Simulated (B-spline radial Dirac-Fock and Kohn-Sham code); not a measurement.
X-ray scattering factor of Cr³⁺

System: the Cr³⁺ ion in the configuration [Ar] 3d3, inside a Watson sphere of charge -3 and radius 2.2 Å (a model of the Madelung potential; inside it an electron's potential energy is raised by 19.6 eV).

These are calculated numbers from a radial atomic solver; the model is Dirac-Fock densities. f₀ is the Fourier transform of the spherical electron density, S the Waller-Hartree incoherent function, and s = sin θ/λ.

| s (Å⁻¹) | f₀ | S |
| --- | --- | --- |
| 0 | 21.000 | 0.000 |
| 0.05 | 20.760 | 0.263 |
| 0.06 | 20.656 | 0.375 |
| 0.07 | 20.535 | 0.506 |
| 0.09 | 20.242 | 0.816 |
| 0.11 | 19.887 | 1.184 |
| 0.14 | 19.255 | 1.820 |
| 0.17 | 18.526 | 2.524 |
| 0.22 | 17.169 | 3.765 |
| 0.27 | 15.736 | 4.997 |
| 0.33 | 14.051 | 6.383 |
| 0.41 | 12.044 | 8.019 |
| 0.52 | 9.908 | 9.877 |
| 0.64 | 8.355 | 11.452 |
| 0.8 | 7.123 | 12.981 |
| 0.99 | 6.216 | 14.282 |
| 1.23 | 5.264 | 15.555 |
| 1.53 | 4.132 | 16.807 |
| 1.91 | 2.956 | 17.934 |
| 2.37 | 2.058 | 18.777 |
| 2.95 | 1.509 | 19.396 |
| 3.67 | 1.215 | 19.878 |
| 4.56 | 1.004 | 20.285 |

f₀ starts at the number of electrons, 21, and has fallen to half at s ≈ 0.49 Å⁻¹. The sum of ⟨r²⟩ over the electrons is 13.18 bohr².
